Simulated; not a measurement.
Starting geometry of a relaxation: SbTe2, start arrangement: zigzag chain, atoms in the order Te-Te-Sb.

```xyz
3

Te    -0.4471     0.0000    -2.3338
Te     0.8942     0.0000     0.0000
Sb    -0.4471     0.0000     2.3338
```
Charge 0, spin multiplicity 2.

**Question.** What does the optimisation end at, by PBE0-D3(BJ)/def2-TZVP with def2 ECPs, unrestricted as run?

**Answer.** After 4 energy evaluations the energy has fallen by 3.22 kcal/mol and the network of the start is kept, and the end is a bent chain Te–Te–Sb. The end point (Cs): minimum.

Final geometry:
```xyz
3

Te    -0.5548     0.0000    -2.0430
Te     1.1220     0.0000    -0.0307
Sb    -0.5673     0.0000     2.0736
```

Another start of this set ends 22.3 kcal/mol lower at this level ([Sb]1[Te][Te]1; C2v). <S²> is 1.49 against 0.75 for a pure state, so the energy is that of a mixture of spin states. Spin–orbit coupling is left out, which matters for heavy atoms. The multiplicity was held at 2; other spin states were not compared, and one may lie lower. Bonds are judged by distance (1.2 times the sum of covalent radii, 1.32 for bridging hydrogen, 1.5 where pieces are held stiffly; atoms across a flat four-ring of two O, N, S or halogen bridges, and doubly bridged s-block atoms, are not joined).
